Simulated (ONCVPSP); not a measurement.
**Before and after: ONCV potential for plutonium (Pu)**

* Element: plutonium (Pu)
* Generator: ONCVPSP 4.0.1
* Type: optimised norm-conserving Vanderbilt (ONCV)
* Functional: PBE
* Relativity: scalar-relativistic
* Frozen core: [Xe] 4f14 5d10
* Valence charge: 16
* Reference configuration: 5f6 6s2 6p6 7s1 7p1
* Partial waves: 6s+7s: rc 2.25 bohr, ncon 3, nbas 8, qcut 5.4 1/bohr, 2 projectors; 6p+7p: rc 2.35 bohr, ncon 3, nbas 7, qcut 4.6 1/bohr, 2 projectors; d scattering state at 0.1 Ha: rc 2.20 bohr, ncon 3, nbas 7, qcut 4.9 1/bohr, 2 projectors, debl 2 Ha; 5f: rc 1.10 bohr, ncon 4, nbas 9, qcut 9.2 1/bohr, 2 projectors, debl 1.8 Ha
* Local potential: polynomial inside 0.80 bohr (lpopt 5, dvloc0 0 Ha)
* Core correction: polynomial model core, fcfact 0.45

In the d channel the program set the typed energies aside and used 0.050, 2.050 Ha.

All-electron outer shells of the reference configuration (PBE, scalar-relativistic, ld1.x):

```
shell  level (eV)  outermost node (bohr)  outermost maximum (bohr)
   5d     -107.46                   0.41                      0.76
   6s      -50.58                   0.75                      1.29
   6p      -23.94                   0.85                      1.56
   7s       -4.79                   1.69                      3.43
   5f       -3.48                   0.42                      0.99
   7p       -1.67                   2.17                      5.05
```

Change: local potential polynomial inside 0.80 bohr (lpopt 5, dvloc0 7 Ha).

Cutoffs: the cutoffs (Ha) at which the residual kinetic energy of the hardest occupied pseudo-wave falls to 1 and 0.1 mHa per electron; they do not see the model core or the augmentation charge, which bear on the density cutoff. Errors are all-electron minus pseudo energies relative to the spin-unpolarised reference configuration.

Task: Predict the effect on cutoff, ghosts and configuration errors.

Result: The potential gets neither clearly harder nor softer (244 Ha and 290 Ha → 244 Ha and 290 Ha); both files keep a bound ghost (d, p, s); the lowest positive-energy flag moves from s at 17.4 eV to s at 70.5 eV; the errors of the 3 common tests hardly move; the range in which the s phases agree widens (upper end 0.5 → 2.1).

```tsv
quantity	base	changed
cutoff, loose	244 Ha	244 Ha
cutoff, tight	290 Ha	290 Ha
bound ghosts	s, p, d	s, p, d
GHOST(+) flags under 300 eV	s at 17.4 eV	s at 70.5 eV
tests with a reliable result	3 of 4	3 of 4
error for 5f6 6s2 6p6 7s2 7p0, meV [ΔE -3.01 eV]	+1.7	+1.7
error for 5f6 6s2 6p6 7s1 7p0, meV [ΔE 3.32 eV]	-2.5	-2.5
error for 5f6 6s2 6p6 7s0 7p0, meV [ΔE 15.04 eV]	-10	-10
s: phases at 2.28 bohr within 0.05 rad from the reference energy up to (Ha; the scan ends near 5)	0.5	2.1
p: phases at 2.38 bohr within 0.05 rad from the reference energy up to (Ha; the scan ends near 5)	1.5	1.6
d: phases at 2.23 bohr within 0.05 rad from the reference energy up to (Ha; the scan ends near 5)	3.7	3.8
f: phases at 1.12 bohr within 0.05 rad from the reference energy up to (Ha; the scan ends near 5)	to the end of the scan	to the end of the scan
rms error of d²Exc/dni dnj with the model core, mHa	0.99	0.99
```

 A true bound ghost makes a file unfit for plane-wave use even where its test errors are small: the radial tests pick states by their node count and pass the ghost by.

The phases are scanned on a grid, which can step over a narrow ghost, so a range of agreement may be shorter than given.

Run times: of two timed runs behind this, the shorter took 7 s of wall time and the longer 8.4 s, on one thread (processor not recorded).
